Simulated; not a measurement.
Geometry optimisation, RKS PBE-D4/6-31G*.

The input (input.yaml):

```yaml
crystal:
  periodic: [false, false, false]
  atoms:
    - { symbol: B, position_ang: [-0.77696, 1.88619, -0.47373] }
    - { symbol: C, position_ang: [-0.21746, 0.55819, -0.13313] }
    - { symbol: C, position_ang: [0.23805, -0.54704, 0.14354] }
    - { symbol: B, position_ang: [0.77784, -1.88593, 0.47339] }
    - { symbol: H, position_ang: [-0.64156, 2.30968, -1.55579] }
    - { symbol: H, position_ang: [0.24478, 1.36247, 0.43921] }
    - { symbol: H, position_ang: [1.8662, -1.98766, 0.89172] }
    - { symbol: H, position_ang: [0.10615, -2.8292, 0.31225] }
basis:
  gaussian: { orbitals: "6-31G*" }
hamiltonian:
  xc: pbe
  dispersion: d4
relax:
  f_tol: 0.02
  max_steps: 50
```

Command:

```bash
$ dft run input.yaml --threads 1 --pin off --max-ram 2048MiB --backend cpu --events-out ev --progress --plain --runs-dir out
```

Task: Where does it end, and by what steps?

Result: The forces met the threshold. After 11 steps the energy has fallen by 3.767 eV; H6 moved furthest, 1.52 Å. Parted: C2–H6 (1.09 → 2.33 Å).

```tsv
step	energy less start (eV)	largest force component (eV/Å)	accepted
0	0.0000	7.325	yes
1	-0.9507	1.901	yes
2	-1.5185	2.341	yes
3	-1.9406	3.285	yes
4	-2.3734	2.931	yes
5	-3.1192	1.213	yes
6	-3.4580	1.485	yes
7	-3.6273	0.462	yes
8	-3.7266	0.252	yes
9	-3.7494	1.140	yes
10	-3.7663	0.036	yes
11	-3.7668	0.006	yes
```

```xyz
8
Properties=species:S:1:pos:R:3
B -0.458 1.820 -0.386
C 0.004 0.441 -0.110
C 0.395 -0.725 0.126
B 0.857 -2.104 0.410
H -0.621 2.185 -1.522
H -0.671 2.577 0.527
H 2.037 -2.340 0.481
H 0.054 -2.987 0.570
```

Whether the end is a true minimum wasn't checked by a vibrational analysis.

Time of the run: 21 s on 1 thread of Intel(R) Xeon(R) Processor @ 2.70GHz, with other jobs on the host, peak memory 0.12 GiB.
